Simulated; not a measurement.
A set of 12 reactions (group exchange), with CCSD(T)/CBS values in kJ/mol:

```tsv
reaction	ΔE
`F[SiH2]C#[C][GeH3]` + `CC=S` → `C[C](=S)[GeH3]` + `C#C[SiH2]F`	31.2
`OC[SiH](O)[SiH3]` + `[BH2][GaH2]` → `[SiH3][BH][GaH2]` + `OC[SiH2]O`	-1.2
`[NH2][AlH][CH2][SiH3]` + `[SiH3]/C=C/Br` → `[NH2][Al]([SiH3])[CH2][SiH3]` + `C=CBr`	-3.7
`C[SiH2]B(O)O` + `BCO` → `BC(O)[SiH2]C` + `OBO`	-37.4
`[NH2][AlH][CH2][SiH3]` + `C=O` → `[NH2][AlH][CH]=O` + `C[SiH3]`	29.3
`[F][Ta]([F])([F])=[S]` + CH₄ → `[CH3][Ta]([F])([F])=[S]` + H–F	164.6
`O[SiH2][SnH2][SiH3]` + `CSCF` → `F[CH2][SnH2][SiH3]` + `CS[SiH2]O`	-44.4
`FC(F)I` + `C#CC` → `CC#CC(F)F` + HI	-26.6
`NB(O)[SeH]` + `Cl[SiH](Cl)Cl` → `Cl[Si](Cl)(Cl)[SeH]` + `NBO`	-18.8
`C=C[Si](C)(N)O` + `BCO` → `B[Si](C)(N)O` + `C=CCO`	57.9
`F[C@H]1O[Si@H]1[SiH3]` + `[CH3][SnH2][AlH2]` → `[CH3][SnH]([AlH2])[SiH3]` + `FC1O[SiH2]1`	-29.6
`C[O][GaH][SeH]` + `CC(O)F` → `CC(O)(F)[SeH]` + `C[O][GaH2]`	154.8
```

Calculated with an electronic-structure code (gas phase, PBE0-D4/def2-TZVP geometries, no zero-point term in ΔE). CCSD(T)/CBS is the MP2 limit (def2-TZVPP, def2-QZVPP) plus CCSD(T) − MP2 in def2-TZVPP, frozen cores. This one scheme is used for every species. DFT in def2-TZVPP. B3LYP here is the variant with VWN-RPA as its local correlation; programs differ in this. Elements past krypton have def2 core potentials. For Br, Ga, Ge, I, Se, Sn, Ta outer-core shells are correlated without core-valence functions, which leaves a few kJ/mol of doubt a bond. Scalar relativity is left out up to krypton. Each species was taken in one conformer, which may not be the lowest. Close contacts that the SMILES don't draw, and that count in the energies: O···B 1.68 Å in `BCO`.

Give the mean, mean absolute and largest difference (level minus CCSD(T)/CBS, kJ/mol) for: B3LYP-D4, B2PLYP, PBE, PBE0, B3LYP, MP2/def2-TZVPP, SCS-MP2/def2-TZVPP, CCSD/def2-TZVPP, CCSD(T)/def2-TZVPP, HF/def2-QZVPP, SCS-MP2/def2-QZVPP, HF/CBS(def2), MP2/CBS(def2), CCSD/CBS(def2). (An estimate is asked.)

Computed: 
```
             level  mean  mean absolute  largest
          B3LYP-D4   0.4            4.5     17.4
            B2PLYP   1.9            3.9     18.6
               PBE   2.2            7.0     16.3
              PBE0   1.9            5.5     10.6
             B3LYP   1.7            5.9     23.6
    MP2/def2-TZVPP   1.4            3.7     11.0
SCS-MP2/def2-TZVPP   1.5            3.6      8.7
   CCSD/def2-TZVPP   0.7            3.4    -10.5
CCSD(T)/def2-TZVPP   1.1            3.0     -7.4
     HF/def2-QZVPP   0.6           13.4    -33.2
SCS-MP2/def2-QZVPP   0.9            2.8      9.2
      HF/CBS(def2)   0.6           13.4    -33.3
     MP2/CBS(def2)   0.3            3.9      9.5
    CCSD/CBS(def2)  -0.4            1.8     -5.9
```

The largest T1 diagnostic in the set is 0.020, for `[F][Ta]([F])([F])=[S]` (customary mark 0.02).

CCSD(T)/CBS is a level of theory with its own doubt, and the functionals carry their triple-zeta basis error, so these figures describe this set and don't rank the functionals.

Wall times of runs on species here (2 to 15 atoms): PBE0-D4/def2-TZVPP single point (46 runs), 0.15 to 16 s each on 2 to 4 threads, plus one NVIDIA H100 GPU for 2 of the runs; B3LYP-D4/def2-TZVPP single point (46 runs), 0.25 to 17 s each on 2 to 4 threads, plus one NVIDIA H100 GPU for 2 of the runs; CCSD(T)/def2-QZVPP single point (8 runs), 0.75 to 23 s each on 2 threads, plus one NVIDIA H100 GPU for 4 of the runs; PBE0-D4/def2-TZVP relaxation (46 runs), 0.76 s to 2.7 min each on 2 to 4 threads, plus one NVIDIA H100 GPU for 2 of the runs; CCSD(T)/def2-TZVPP single point (46 runs), 0.25 s to 5.1 min each on 2 to 4 threads, plus one NVIDIA H100 GPU for 3 of the runs; PBE0-D4/def2-TZVP vibrational analysis (34 runs), 1.2 s to 9 min each on 2 to 4 threads. They ran on various AMD EPYC, Arm Neoverse and Intel Xeon processors (where recorded). Some hosts and some GPUs were shared, so the times are rough. The program was a development build.
